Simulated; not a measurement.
**Ligand exchange: AlH2(SH) + Ga(SH)3 → AlH(SH)2 + GaH(SH)2**

Species: AlH2(SH), singlet; Ga(SH)3, singlet; AlH(SH)2, singlet; GaH(SH)2, singlet. The partners trade H for SH: Al–H and Ga–SH bonds give way to Al–SH and Ga–H.

Shapes, held fixed at every level: PBE0-D4/def2-TZVP. Flexible molecules stand in one conformer, not always the lowest. Programs: an electronic-structure code. The zero-point and thermal change to 298 K, harmonic and unscaled (PBE0-D4/def2-TZVP), is +0.8 kJ/mol.

```csv
level,kind,ΔH(298 K) (kJ/mol),less CCSD(T)/def2-TZVPP,core time (sum over the molecules)
HF/def2-TZVPP,Hartree–Fock,-25.9,+0.6,–
r2SCAN-D4/def2-TZVPP,meta-GGA,-31.5,-5.0,40 s
B3LYP-D4/def2-TZVPP,global hybrid,-26.1,+0.4,39 s
BHLYP-D4/def2-TZVPP,global hybrid,-25.3,+1.2,28 s
r2SCAN0-D4/def2-TZVPP,global hybrid,-30.5,-4.0,45 s
CCSD(T)/def2-SVP,coupled cluster or CI,-22.1,+4.4,22 s
CCSD(T)/def2-TZVPP,coupled cluster or CI,-26.5,0.0,2.6 min
```

The highest level, CCSD(T)/def2-TZVPP, gives ΔH(298 K) = -26.5 kJ/mol; the levels span -31.5 to -22.1. The column of differences is taken from that level and isn't an error. No measured value is set beside it here. Relativity is left out for Ga unless named. Correlated rows may include outer-core shells of Ga, which these sets cover unevenly. Core time is wall time times threads, on shared x86 and Arm servers, and rough.

Run times: 28 timed runs behind this (inputs of 5 to 7 atoms) needed 0.5 s to 2 min of wall time each (median 4.3 s), on 2 to 4 threads (processor not recorded), plus one NVIDIA H100 GPU for one of the runs. Some GPUs were shared, and the program was a development build.
